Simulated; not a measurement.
A geometry optimisation was started from the structure below. Sn2H6, start arrangement: direct bond, ends eclipsed; pre-relaxed with PBE0-D3(BJ)/def2-TZVP with def2 ECPs. The geometry shown is the pre-relaxed one.

```xyz
8

Sn     0.0000     0.0000    -1.3856
Sn     0.0000     0.0000     1.3856
H      1.5971     0.0000    -1.9892
H     -0.7985     1.3832    -1.9892
H     -0.7985    -1.3832    -1.9892
H      1.5971     0.0000     1.9892
H     -0.7985     1.3832     1.9892
H     -0.7985    -1.3832     1.9892
```
Charge 0, spin multiplicity 1.

Calculation: frozen-core MP2/def2-TZVP with def2 ECPs, restricted.

After 5 energy evaluations the energy has fallen by 0.56 kcal/mol and the network of the start is kept, and the end is three-dimensional, 7 bonds (2 Sn with 4 neighbours). The end point (D3h): first-order saddle, 75i cm⁻¹. The lowest imaginary mode moves all six H atoms equally, twisting the two SnH3 groups against each other about the Sn–Sn bond. The symmetry of the start probably held the run here.
Pushed off the saddle, the structure relaxes by a further 0.40 kcal/mol and now the bonds are those of the previous point: three-dimensional, 7 bonds (2 Sn with 4 neighbours) (now against before: another conformation, H–Sn–Sn–H torsions 60° against 0/120°). The end point (D3d): minimum.

Final geometry:
```xyz
8

Sn     0.0000    -0.0003    -1.3615
Sn     0.0000     0.0003     1.3615
H      1.3691     0.7895    -1.9553
H     -1.3677     0.7916    -1.9555
H     -0.0012    -1.5806    -1.9559
H      1.3691    -0.7895     1.9553
H     -0.0012     1.5806     1.9559
H     -1.3677    -0.7916     1.9555
```

Spin–orbit coupling is left out, which matters for heavy atoms. Bonds are judged by distance (1.2 times the sum of covalent radii, 1.32 for bridging hydrogen, 1.5 where pieces are held stiffly; atoms across a flat four-ring of two O, N, S or halogen bridges, and doubly bridged s-block atoms, are not joined).
